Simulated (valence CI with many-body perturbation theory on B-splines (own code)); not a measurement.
## Level structure of Ac XVII

Calculated by relativistic CI+MBPT: five valence electrons over a frozen Dirac-Fock core [Xe] 4f14, a basis of 7 s, 7 p, 8 d, 6 f, 4 g, 1 h functions for each j, with the one-electron correlation potential Σ1, the two-electron term Σ2, the three-electron term Σ3, Breit, model QED; selected CI, second order for the rest, scaled by the run's own slope (own B-spline code, finite nucleus).

No measured levels were compared; by estimate terms of the open shell hold to 2 to 4 % of their energy, and close levels can change places. Among the levels kept, up to 800 cm⁻¹ of a level comes from second order outside the variational space, and about a tenth of that is noise between levels of different J, which matters for small intervals. Excitations out of the core, of the other parity, are not computed and may begin above about 67.5 eV (a cautious bound); beyond it only levels of the ground parity were kept, without lifetimes.

Levels 46 to 90 of 100, with energies above the lowest level, (5d3/2^4 5d5/2) J=5/2. "Leading %" is the weight of the configuration and term that name the level; weights of strongly mixed levels are sums over their largest components and can fall short. In the jj column 3d3/2^4 stands for four electrons in 3d with j = 3/2.

| No. | Configuration | Term | J | E (cm⁻¹) | Leading % | g | Leading jj |
| --- | --- | --- | --- | --- | --- | --- | --- |
| 46 | 5d4 6s | 2F | 5/2 | 714890 | 25 | 0.988 | 5d3/2^3 5d5/2 6s (90 %) |
| 47 | 5d4 6s | 6D | 1/2 | 744530 | 38 | 2.231 | 5d3/2^2 5d5/2^2 6s (91 %) |
| 48 | 5d4 6s | 6D | 9/2 | 745410 | 39 | 1.245 | 5d3/2^2 5d5/2^2 6s (90 %) |
| 49 | 5d4 6s | 6D | 5/2 | 746000 | 32 | 1.337 | 5d3/2^2 5d5/2^2 6s (76 %) |
| 50 | 5d4 6s | 6D | 7/2 | 748060 | 38 | 1.240 | 5d3/2^2 5d5/2^2 6s (77 %) |
| 51 | 5d4 6s | 4D | 3/2 | 752480 | 30 | 0.991 | 5d3/2^2 5d5/2^2 6s (89 %) |
| 52 | 5d4 6s | 4H | 7/2 | 756190 | 34 | 1.069 | 5d3/2^2 5d5/2^2 6s (97 %) |
| 53 | 5d4 6s | 4H | 11/2 | 756470 | 62 | 1.166 | 5d3/2^2 5d5/2^2 6s (98 %) |
| 54 | 5d4 6s | 4D | 5/2 | 757250 | 49 | 1.041 | 5d3/2^2 5d5/2^2 6s (94 %) |
| 55 | 5d4 6s | 4P | 3/2 | 762800 | 45 | 1.456 | 5d3/2^2 5d5/2^2 6s (92 %) |
| 56 | 5d4 6s | 4H | 13/2 | 763080 | 55 | 1.162 | 5d3/2^2 5d5/2^2 6s (97 %) |
| 57 | 5d4 6s | 2H | 9/2 | 764360 | 40 | 1.015 | 5d3/2^2 5d5/2^2 6s (96 %) |
| 58 | 5d4 6s | 4D | 1/2 | 767450 | 59 | 0.482 | 5d3/2^2 5d5/2^2 6s (95 %) |
| 59 | 5d4 6s | 4F | 5/2 | 769430 | 41 | 1.198 | 5d3/2^2 5d5/2^2 6s (93 %) |
| 60 | 5d4 6s | 4D | 7/2 | 770450 | 30 | 1.217 | 5d3/2^2 5d5/2^2 6s (93 %) |
| 61 | 5d4 6s | 2I | 11/2 | 770650 | 50 | 1.014 | 5d3/2^2 5d5/2^2 6s (99 %) |
| 62 | 5d4 6s | 2G | 9/2 | 771970 | 49 | 1.133 | 5d3/2^2 5d5/2^2 6s (95 %) |
| 63 | 5d4 6s | 2G | 7/2 | 775200 | 68 | 0.954 | 5d3/2^2 5d5/2^2 6s (96 %) |
| 64 | 5d4 6s | 2P | 3/2 | 777550 | 29 | 0.936 | 5d3/2^2 5d5/2^2 6s (89 %) |
| 65 | 5d4 6s | 2F | 5/2 | 778360 | 43 | 1.063 | 5d3/2^2 5d5/2^2 6s (93 %) |
| 66 | 5d4 6s | 4F | 9/2 | 792950 | 62 | 1.302 | 5d3/2^2 5d5/2^2 6s (76 %) |
| 67 | 5d4 6s | 4P | 5/2 | 793100 | 36 | 1.249 | 5d3/2^2 5d5/2^2 6s (90 %) |
| 68 | 5d4 6s | 4F | 3/2 | 793380 | 50 | 0.728 | 5d3/2^2 5d5/2^2 6s (92 %) |
| 69 | 5d4 6s | 2F | 7/2 | 802990 | 32 | 1.171 | 5d3/2^2 5d5/2^2 6s (73 %) |
| 70 | 5d4 6s | 2G | 9/2 | 813170 | 31 | 1.210 | 5d3/2 5d5/2^3 6s (71 %) |
| 71 | 5d4 6s | 4P | 5/2 | 813430 | 36 | 1.335 | 5d3/2^2 5d5/2^2 6s (80 %) |
| 72 | 5d4 6s | 4F | 7/2 | 813570 | 29 | 1.236 | 5d3/2 5d5/2^3 6s (77 %) |
| 73 | 5d4 6s | 2P | 3/2 | 818180 | 33 | 1.173 | 5d3/2^2 5d5/2^2 6s (78 %) |
| 74 | 5d4 6s | 4G | 11/2 | 819970 | 62 | 1.208 | 5d3/2 5d5/2^3 6s (99 %) |
| 75 | 5d4 6s | 2F | 5/2 | 820110 | 27 | 1.040 | 5d3/2 5d5/2^3 6s (94 %) |
| 76 | 5d4 6s | 2G | 7/2 | 820570 | 32 | 1.053 | 5d3/2 5d5/2^3 6s (87 %) |
| 77 | 5d4 6s | 4D | 1/2 | 822950 | 62 | 0.697 | 5d3/2 5d5/2^3 6s (95 %) |
| 78 | 5d4 6s | 2D | 3/2 | 824030 | 40 | 1.207 | 5d3/2 5d5/2^3 6s (80 %) |
| 79 | 5d4 6s | 2I | 13/2 | 824320 | 55 | 1.144 | 5d3/2 5d5/2^3 6s (97 %) |
| 80 | 5d4 6s | 2G | 9/2 | 830660 | 55 | 1.076 | 5d3/2 5d5/2^3 6s (97 %) |
| 81 | 5d4 6s | 4P | 1/2 | 831080 | 44 | 1.998 | 5d3/2 5d5/2^3 6s (52 %) |
| 82 | 5d4 6s | 2H | 11/2 | 831640 | 50 | 1.027 | 5d3/2 5d5/2^3 6s (99 %) |
| 83 | 5d4 6s | 4P | 5/2 | 836380 | 36 | 1.231 | 5d3/2 5d5/2^3 6s (83 %) |
| 84 | 5d4 6s | 2F | 7/2 | 838970 | 36 | 1.200 | 5d3/2 5d5/2^3 6s (95 %) |
| 85 | 5d4 6s | 4F | 3/2 | 839170 | 45 | 0.850 | 5d3/2 5d5/2^3 6s (93 %) |
| 86 | 5d4 6s | 2F | 5/2 | 843230 | 41 | 1.000 | 5d3/2 5d5/2^3 6s (95 %) |
| 87 | 5d4 6s | 2S | 1/2 | 856740 | 65 | 2.086 | 5d3/2 5d5/2^3 6s (49 %) |
| 88 | 5d4 6s | 4P | 3/2 | 858540 | 70 | 1.567 | 5d3/2 5d5/2^3 6s (94 %) |
| 89 | 5d4 6s | 4F | 7/2 | 859190 | 49 | 1.171 | 5d3/2 5d5/2^3 6s (98 %) |
| 90 | 5d4 6s | 2F | 5/2 | 863300 | 64 | 0.936 | 5d3/2 5d5/2^3 6s (96 %) |

Where two levels of one J and parity lie close, their mixing, g and order are uncertain.

The calculation behind this took 25 min (wall time) on one thread of Intel Xeon at 2.3 GHz. The host was shared with other jobs.
